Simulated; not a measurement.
An input meant for the cluster Cd2O2⁻ (charge -1, doublet; atoms displaced at random, 0.08 Å in each coordinate).

```yaml
crystal:
  periodic: [false, false, false]
  atoms:
    - {symbol: Cd, position_ang: [-0.711284, -0.091130, 1.815030]}
    - {symbol: Cd, position_ang: [0.176842, 0.056023, -0.584872]}
    - {symbol: O, position_ang: [-0.714007, -0.288155, 0.385741]}
    - {symbol: O, position_ang: [1.205230, 0.399162, -1.637618]}
basis:
  gaussian: {orbitals: def2-TZVPP, final_grid: {core_spheres: 8, valence_spheres: 7, degree: 23}}
total_charge: -1
magnetization: {spin_polarized: true, initial_magnetization: 1}
hamiltonian: {xc: {name: wPBEh}}
output: {forces: true}
```

```sh
$ dft run in.yaml --threads 4 --pin off --events-out ev --progress --plain --max-ram 3916MiB
```

It prints (some lines left out):

```
Functional definition: wPBEh
1120 factors; their error is unknown
63 factors; integrals over basis functions are off by at most 9.1e-6 eV
mean field evaluation 1: about -13190.0295 eV, gradient 5.1e1 eV
mean field evaluation 2: about -13131.0048 eV, gradient 1.3e2 eV
mean field evaluation 4: about -13197.6233 eV, gradient 5.8e0 eV
mean field evaluation 8: about -13197.7188 eV, gradient 3.2e-1 eV
mean field evaluation 16: about -13197.8865 eV, gradient 8.5e-4 eV
mean field -13197.88650667 eV, -485.0133832713 hartree, gradient 5.6e-5 eV, S^2 0.759594; 2 other end points of the search recorded, 0 dependent functions left out
reference -13197.88654412 eV, -485.0133846475 hartree; 29, 28 occupied and 145, 146 virtual orbitals, 1120 factors
Total energy: -13197.88654412 eV, -485.0133846475 hartree
Atom 0 at    -0.711284    -0.091130     1.815030 Å, force    -0.995216     5.367702    42.929229 eV/Å
Atom 1 at     0.176842     0.056023    -0.584872 Å, force    23.109592     9.583420   -26.504228 eV/Å
Atom 2 at    -0.714007    -0.288155     0.385741 Å, force   -40.778890   -21.221414     3.438918 eV/Å
Atom 3 at     1.205230     0.399162    -1.637618 Å, force    18.664515     6.270292   -19.863919 eV/Å
Dipole moment:    -0.650885    -0.266573     0.411640 e Å
```

Something in this input is off. What?

The geometry is squeezed to about two thirds of its size. Self-consistency was reached. The result belongs to that input, not to the species as meant. The highest occupied level of an anion often lies above zero with these methods, and sets without diffuse functions describe the outer electron poorly.

Run time: the calculation behind this (4 atoms in its input) took 10 s of wall time on 4 threads of Intel Xeon at 2.5 GHz. The host was shared, and the program was a development build.
